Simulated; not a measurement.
Consider the ligand exchange at the Al–F bond: `[F][Al]([Cl])[Cl]` + ethanol → `CC[O][Al]([Cl])[Cl]` + H–F.

Computed with an electronic-structure code on PBE0-D4/def2-TZVP structures; ΔE is electronic, products minus reactants. CCSD(T)/CBS is the MP2 limit (def2-TZVPP, def2-QZVPP) plus CCSD(T) − MP2 in def2-TZVPP, frozen cores. This one scheme is used for every species. DFT in def2-TZVPP. One conformer a species, not always the lowest.

| level | ΔE (eV) |
| --- | --- |
| RPA@PBE/def2-TZVPP | 0.41 |
| HF/def2-SVP | 0.48 |
| HF/def2-QZVPP | 0.52 |
| MP2/CBS(def2) | 0.38 |

(1) What does CCSD(T)/CBS give? (An estimate is asked.)

Largest T1 diagnostic among the species: 0.010.

## Answers

(1) The program gave: +0.41 eV. The listed levels differ from it by 0.00, 0.07, 0.11, -0.03 eV.

In def2-TZVPP, CCSD(T) changes the Hartree–Fock value by −0.10 eV (the triples alone add −0.02 eV) and MP2 changes it by −0.12 eV. Leaving LDA and LC-ωPBE aside and taking each functional with its dispersion term where it has one, the values, not all of them listed here, spread over 0.07 eV, from BHLYP-D4 to B97M-V. LDA lies −0.09 eV from PBE without D4. From BLYP to BHLYP (50 % exact exchange), in def2-TZVPP and without D4, ΔE moves by −0.04 eV.

CCSD(T)/CBS has its own doubt, a few kJ/mol and more with outer-core shells, so smaller differences from it don't rank the levels.

Wall-clock times of runs on species here (2 to 11 atoms): LC-wPBE/def2-TZVPP single point, 0.65 s on 4 threads; PBE0-D4/def2-TZVP vibrational analysis (4 runs), 1.2 s to 3.1 min each on 2 to 4 threads. They ran on Intel Xeon 6975P-C or Intel Xeon at 2.8 GHz (where recorded). Some hosts were shared with other jobs. The program was a development build.
